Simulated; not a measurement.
Species: Al4+. Configuration: [He] 2s2 2p5 (the NIST ground configuration). Calculated with a radial shooting solver on a logarithmic mesh with Libxc functionals: Dirac Kohn-Sham, BLYP, spin-unpolarised, spherical densities, finite nucleus; open shells fill j = l - 1/2 first; Fermi nuclear charge, rms radius 3.061 fm.

Normalised radial functions P(r) = r R(r) (large component), r in bohr:

r	2p1/2	2p3/2
0.01385	0.0135	0.0128
0.0155	0.0166	0.0159
0.01747	0.0207	0.0199
0.01954	0.0255	0.0246
0.02204	0.0318	0.0308
0.02465	0.0390	0.0379
0.02779	0.0484	0.0472
0.03108	0.0592	0.0578
0.03505	0.0732	0.0716
0.0392	0.0891	0.0873
0.0442	0.1096	0.1075
0.04983	0.1342	0.1320
0.05574	0.1617	0.1592
0.06284	0.1964	0.1937
0.07029	0.2345	0.2315
0.07925	0.2821	0.2787
0.08864	0.3332	0.3296
0.09995	0.3956	0.3917
0.1118	0.4612	0.4571
0.126	0.5392	0.5348
0.141	0.6187	0.6141
0.159	0.7098	0.7051
0.1778	0.7988	0.7940
0.2005	0.8958	0.8911
0.2242	0.9850	0.9805
0.2528	1.0752	1.0709
0.2828	1.1501	1.1463
0.3188	1.2155	1.2122
0.3566	1.2579	1.2553
0.4021	1.2789	1.2771
0.4497	1.2725	1.2715
0.5071	1.2359	1.2357
0.5717	1.1687	1.1694
0.6395	1.0806	1.0820
0.721	0.9637	0.9657
0.8064	0.8393	0.8417
0.9093	0.6975	0.7002
1.017	0.5650	0.5676
1.147	0.4309	0.4333
1.283	0.3194	0.3215
1.446	0.2192	0.2210
1.617	0.1458	0.1471
1.824	0.0878	0.0888
2.04	0.0507	0.0514
2.3	0.0256	0.0260
2.572	0.0123	0.0124
2.9	0.0050	0.0050
3.244	0.0019	0.0019
3.658	0.0006	0.0006
4.091	0.0002	0.0002
4.613	0.0000	0.0000
5.16	0.0000	0.0000
5.818	0.0000	0.0000

2p1/2: eigenvalue -139.05 eV, 0 radial nodes, <r> = 0.565 bohr, 90 % of the charge inside 0.944 bohr. 2p3/2: eigenvalue -138.55 eV, 0 radial nodes, <r> = 0.567 bohr, 90 % of the charge inside 0.946 bohr.

Cost: the run behind this took 0.07 s of wall time on one thread (processor not recorded).
